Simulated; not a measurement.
All-electron atom: the holmium ion Ho2+ in [Xe] 4f11 (the NIST ground configuration). Method: scalar-relativistic Kohn-Sham, BLYP, spin-polarised, spherical densities, finite nucleus; open shells are filled with parallel spins first (spin-orbit coupling, left out, can overturn this in heavy ions); Fermi nuclear charge, rms radius 5.2022 fm; computed with a radial shooting solver on a logarithmic mesh with Libxc functionals.

Normalised radial functions P(r) = r R(r), r in bohr:

r	5p down	4f down	6s up
0.00295	0.0068	0.0000	0.0379
0.004617	0.0143	0.0000	0.0490
0.007284	0.0301	0.0000	0.0579
0.01149	0.0605	0.0001	0.0569
0.01813	0.1121	0.0004	0.0343
0.02861	0.1794	0.0018	-0.0180
0.04514	0.2168	0.0086	-0.0801
0.07121	0.1214	0.0361	-0.0798
0.1115	-0.1456	0.1252	0.0388
0.1759	-0.3062	0.3531	0.1346
0.2775	0.0734	0.7359	-0.0430
0.4378	0.4671	1.0595	-0.1901
0.6907	-0.0875	1.0200	0.1301
1.09	-0.8542	0.6945	0.3036
1.719	-0.7808	0.3595	-0.1644
2.691	-0.2911	0.1454	-0.6225
4.246	-0.0376	0.0383	-0.4621
6.699	-0.0010	0.0044	-0.1011
10.57	0.0000	0.0001	-0.0045

5p down: eigenvalue -39.457 eV, 3 radial nodes at r = 0.0894, 0.262, 0.661 bohr, <r> = 1.52 bohr, 90 % of the charge inside 2.24 bohr. 4f down: eigenvalue -15.936 eV, 0 radial nodes, <r> = 0.861 bohr, 90 % of the charge inside 1.52 bohr. 6s up (empty): eigenvalue -15.040 eV, 5 radial nodes at r = 0.0251, 0.0994, 0.258, 0.600, 1.52 bohr, <r> = 3.33 bohr, 90 % of the charge inside 4.77 bohr.

The calculation behind this took 0.41 s (wall time) on one thread (processor not recorded).
